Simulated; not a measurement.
Results of a calculation; reference values are marked as such.
All-electron atom: Rg0.6+ in [He] 2s(up 1, down 0.4) 2p6 3s2 3p6 3d10 4s2 4p6 4d10 4f14 5s2 5p6 5d10 5f14 6s2 6p6 6d10 7s1 (fractional occupations, a model configuration).

Level of theory: scalar-relativistic Kohn-Sham, LDA (Slater exchange, Perdew-Wang correlation), spin-polarised, spherical densities, finite nucleus; open shells are filled with parallel spins first (spin-orbit coupling, left out, can overturn this in heavy ions); Fermi nuclear charge, rms radius 6.05 fm (estimated from 0.836 A^(1/3) + 0.57 fm) (a radial shooting solver on a logarithmic mesh with Libxc functionals).

Energy parts (eV):
| part | energy |
|---|---|
| total | -1222390.64 |
| kinetic | 1597965.53 |
| electron-nucleus | -3242127.51 |
| Hartree | 439150.40 |
| exchange-correlation | -17379.05 |

Orbitals (lengths in bohr, moments of r in powers of bohr; r(90%) holds 90 % of the orbital's charge):
[
 {"orbital": "1s up", "occ.": "1", "eigenvalue (eV)": "-187752.6", "r(90%)": "0.0190"},
 {"orbital": "1s down", "occ.": "1", "eigenvalue (eV)": "-187725.9", "r(90%)": "0.0190"},
 {"orbital": "2s up", "occ.": "1", "eigenvalue (eV)": "-38225.22", "r(90%)": "0.0662"},
 {"orbital": "2s down", "occ.": "0.4", "eigenvalue (eV)": "-38202.41", "r(90%)": "0.0662"},
 {"orbital": "2p up", "occ.": "3", "eigenvalue (eV)": "-28985.95", "r(90%)": "0.0690"},
 {"orbital": "2p down", "occ.": "3", "eigenvalue (eV)": "-28966.62", "r(90%)": "0.0691"},
 {"orbital": "3s up", "occ.": "1", "eigenvalue (eV)": "-10249.58", "r(90%)": "0.161"},
 {"orbital": "3s down", "occ.": "1", "eigenvalue (eV)": "-10245.85", "r(90%)": "0.161"},
 {"orbital": "3p up", "occ.": "3", "eigenvalue (eV)": "-7774.037", "r(90%)": "0.177"},
 {"orbital": "3p down", "occ.": "3", "eigenvalue (eV)": "-7771.375", "r(90%)": "0.177"},
 {"orbital": "3d up", "occ.": "5", "eigenvalue (eV)": "-6247.803", "r(90%)": "0.168"},
 {"orbital": "3d down", "occ.": "5", "eigenvalue (eV)": "-6244.542", "r(90%)": "0.168"},
 {"orbital": "4s up", "occ.": "1", "eigenvalue (eV)": "-2918.054", "r(90%)": "0.332"},
 {"orbital": "4s down", "occ.": "1", "eigenvalue (eV)": "-2917.005", "r(90%)": "0.332"},
 {"orbital": "4p up", "occ.": "3", "eigenvalue (eV)": "-2114.650", "r(90%)": "0.374"},
 {"orbital": "4p down", "occ.": "3", "eigenvalue (eV)": "-2113.927", "r(90%)": "0.374"},
 {"orbital": "4d up", "occ.": "5", "eigenvalue (eV)": "-1530.927", "r(90%)": "0.394"},
 {"orbital": "4d down", "occ.": "5", "eigenvalue (eV)": "-1530.024", "r(90%)": "0.394"},
 {"orbital": "4f up", "occ.": "7", "eigenvalue (eV)": "-980.2602", "r(90%)": "0.386"},
 {"orbital": "4f down", "occ.": "7", "eigenvalue (eV)": "-980.1873", "r(90%)": "0.386"},
 {"orbital": "5s up", "occ.": "1", "eigenvalue (eV)": "-752.3866", "r(90%)": "0.644"},
 {"orbital": "5s down", "occ.": "1", "eigenvalue (eV)": "-752.0581", "r(90%)": "0.644"},
 {"orbital": "5p up", "occ.": "3", "eigenvalue (eV)": "-483.9996", "r(90%)": "0.748"},
 {"orbital": "5p down", "occ.": "3", "eigenvalue (eV)": "-483.7762", "r(90%)": "0.749"},
 {"orbital": "5d up", "occ.": "5", "eigenvalue (eV)": "-271.1825", "r(90%)": "0.859"},
 {"orbital": "5d down", "occ.": "5", "eigenvalue (eV)": "-270.9295", "r(90%)": "0.859"},
 {"orbital": "5f up", "occ.": "7", "eigenvalue (eV)": "-74.7571", "r(90%)": "1.08"},
 {"orbital": "5f down", "occ.": "7", "eigenvalue (eV)": "-74.7066", "r(90%)": "1.08"},
 {"orbital": "6s up", "occ.": "1", "eigenvalue (eV)": "-135.8243", "r(90%)": "1.32"},
 {"orbital": "6s down", "occ.": "1", "eigenvalue (eV)": "-135.7031", "r(90%)": "1.32"},
 {"orbital": "6p up", "occ.": "3", "eigenvalue (eV)": "-64.5534", "r(90%)": "1.69"},
 {"orbital": "6p down", "occ.": "3", "eigenvalue (eV)": "-64.4081", "r(90%)": "1.68"},
 {"orbital": "6d up", "occ.": "5", "eigenvalue (eV)": "-13.0946", "r(90%)": "2.69"},
 {"orbital": "6d down", "occ.": "5", "eigenvalue (eV)": "-12.7257", "r(90%)": "2.68"},
 {"orbital": "7s up", "occ.": "1", "eigenvalue (eV)": "-14.1091", "r(90%)": "3.55"},
 {"orbital": "7s down", "occ.": "0", "eigenvalue (eV)": "-13.5609", "r(90%)": "3.57"}
]

The highest occupied level is 6d down at -12.726 eV. The configuration is held as typed, so some empty levels lie below it. Summed over all electrons, <r^2> = 71.63 bohr^2, which gives a Langevin (diamagnetic) susceptibility term of -56.7 x 10^-6 cm^3/mol. The electron density at the nucleus is 3.524e+07 e/bohr^3 (large components only). The spin density at the nucleus is 1609984 e/bohr^3 (1s 5308, 2s 1602629, 3s 326, 4s 92, 5s 28, 6s 5, 7s 1596). Spin moment in Bohr magnetons: 1.6.

Timing: the run behind this needed 0.47 s of wall time on one thread (processor not recorded).
